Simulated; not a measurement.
Species: Ne. Configuration: [Ne]. Method: non-relativistic Kohn-Sham, SOGGA, spin-unpolarised, spherical densities, point nucleus; computed with a radial shooting solver on a logarithmic mesh with Libxc functionals.

Normalised radial functions P(r) = r R(r), r in bohr:

```
   r/bohr * 1s, o 2s, + 2p (the largest magnitude, 2.26, reaches the edge; | marks zero, & curves that meet)
  0.01164                             + o     *
  0.01445                             + o      *
  0.01779                             +  o       *
  0.02191                             +  o         *
  0.02719                             +   o          *
  0.03347                             +   o            *
  0.04121                             +    o              *
  0.05115                             |+   o                *
  0.06298                             |+    o                 *
  0.07816                             |+    o                   *
  0.09623                             | +   o                    *
   0.1185                             |  + o                     *
   0.1471                             |   &                    *
   0.1811                             | o  +                *
   0.2229                             o     +            *
   0.2767                          o  |       +     *
   0.3406                       o     |        +*
   0.4194                    o        |     *   +
   0.5205                 o           |  *       +
   0.6408                o            |*         +
    0.789                o            *          +
   0.9792                  o          *         +
    1.206                    o        *       +
    1.484                       o     *      +
    1.842                         o   *    +
    2.268                           o *  +
    2.793                            o* +
    3.466                             &+
```

1s: eigenvalue -826.96 eV, 0 radial nodes, <r> = 0.158 bohr, 90 % of the charge inside 0.283 bohr. 2s: eigenvalue -35.976 eV, 1 radial node at r = 0.219 bohr, <r> = 0.901 bohr, 90 % of the charge inside 1.45 bohr. 2p: eigenvalue -13.161 eV, 0 radial nodes, <r> = 0.982 bohr, 90 % of the charge inside 1.74 bohr.

The run behind this needed 0.06 s of wall time on one thread of Arm Neoverse N1. The host was shared with other jobs.
